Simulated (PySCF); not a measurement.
## Field gradients at the hydrogen positions

C7H13NO2.
Geometry (GFN2-xTB, Å), atoms numbered from 1 in this order:
```
atom  x, y, z in Å
C1     2.4014    2.2084   -1.0022
N2     1.8141    1.1119   -0.2781
C3     2.4501    0.4974    0.7469
O4     3.5595    0.8306    1.1287
C5     1.7151   -0.6128    1.3903
C6     0.4922   -1.0753    1.1238
O7    -0.3169   -0.6108    0.1467
C8    -1.6556   -1.1010    0.1233
C9    -2.1907   -0.8623   -1.2832
C10   -2.5000   -0.3886    1.1779
H11    2.5303    1.9542   -2.0570
H12    3.3758    2.4072   -0.5577
H13    1.7797    3.1038   -0.9257
H14    0.9026    0.7836   -0.5528
H15    2.2693   -1.0892    2.1839
H16    0.0905   -1.9036    1.7028
H17   -1.6411   -2.1813    0.3352
H18   -3.1911   -1.2748   -1.3739
H19   -1.5431   -1.3383   -2.0151
H20   -2.2268    0.2042   -1.4909
H21   -3.5111   -0.7855    1.1753
H22   -2.0710   -0.5276    2.1682
H23   -2.5380    0.6770    0.9649
```

Level: PBE0/pcSseg-1 (PySCF, non-relativistic); Q(2H) = 0.00286 b; rigid geometry, the same for H and D, with no vibrational averaging.

Problem. Rank these positions by the coupling χzz of a deuteron there, largest first.
A. H17 (methine hydrogen)
B. H12 (methyl hydrogen)
C. H16 (vinylic hydrogen)
D. H20 (methyl hydrogen)
E. H14 (amide N–H hydrogen)
F. H15 (vinylic hydrogen)

Solution. E (262 kHz), F (221 kHz), D (211 kHz), C (206 kHz), B (200 kHz), A (186 kHz).

Problem. What are Vzz, η and χzz (234.96 MHz × Q × Vzz) at all hydrogens?

Solution. 
```json
{"atom": "H11", "bonded to": "C1", "bond length (Å)": "1.093", "Vzz (au)": "0.3024", "η": "0.06", "χzz (kHz)": "203"}
{"atom": "H12", "bonded to": "C1", "bond length (Å)": "1.089", "Vzz (au)": "0.2973", "η": "0.04", "χzz (kHz)": "200"}
{"atom": "H13", "bonded to": "C1", "bond length (Å)": "1.093", "Vzz (au)": "0.3024", "η": "0.06", "χzz (kHz)": "203"}
{"atom": "H14", "bonded to": "N2", "bond length (Å)": "1.007", "Vzz (au)": "0.3896", "η": "0.22", "χzz (kHz)": "262"}
{"atom": "H15", "bonded to": "C5", "bond length (Å)": "1.079", "Vzz (au)": "0.3290", "η": "0.09", "χzz (kHz)": "221"}
{"atom": "H16", "bonded to": "C6", "bond length (Å)": "1.088", "Vzz (au)": "0.3060", "η": "0.11", "χzz (kHz)": "206"}
{"atom": "H17", "bonded to": "C8", "bond length (Å)": "1.101", "Vzz (au)": "0.2763", "η": "0.08", "χzz (kHz)": "186"}
{"atom": "H18", "bonded to": "C9", "bond length (Å)": "1.086", "Vzz (au)": "0.3167", "η": "0.03", "χzz (kHz)": "213"}
{"atom": "H19", "bonded to": "C9", "bond length (Å)": "1.087", "Vzz (au)": "0.3140", "η": "0.02", "χzz (kHz)": "211"}
{"atom": "H20", "bonded to": "C9", "bond length (Å)": "1.087", "Vzz (au)": "0.3138", "η": "0.03", "χzz (kHz)": "211"}
{"atom": "H21", "bonded to": "C10", "bond length (Å)": "1.086", "Vzz (au)": "0.3167", "η": "0.03", "χzz (kHz)": "213"}
{"atom": "H22", "bonded to": "C10", "bond length (Å)": "1.088", "Vzz (au)": "0.3118", "η": "0.03", "χzz (kHz)": "210"}
{"atom": "H23", "bonded to": "C10", "bond length (Å)": "1.087", "Vzz (au)": "0.3132", "η": "0.02", "χzz (kHz)": "210"}
```

Problem. Average by the element that carries the hydrogen.

Solution. on C: 207 kHz over 12 positions, mean bond length 1.089 Å; on N: 262 kHz over 1 position, mean bond length 1.007 Å.

Problem. How does χzz go with the bond length over the 12 C–H bonds?

Solution. A straight-line fit has a slope of -16.0 kHz for each 0.01 Å, with a correlation coefficient of -0.95, over lengths from 1.079 to 1.101 Å. The longer bonds have the smaller couplings here.

Problem. Give the 2H NMR doublet splittings at H20 for a magnetic field along the z, y and x axes of the gradient: 3χ/2, 3χ(1 + η)/4, 3χ(1 − η)/4.

Solution. With |χ| = 210.9 kHz and η = 0.026: 316, 162 and 154 kHz, to first order and without motion.

One conformer (not necessarily the lowest) at the GFN2-xTB geometry, without solvent, vibrations or thermal averaging. GFN2-xTB bond lengths can be off by several hundredths of an ångström, more for odd bonds, and the gradients follow them. With so small a basis the couplings can be 20 % off.

These values come from a run that also computed NMR shieldings. Hardware: an Arm Neoverse N1 with one thread, shared host. Cost: 95 s of wall time, 1.1 GiB resident at most.
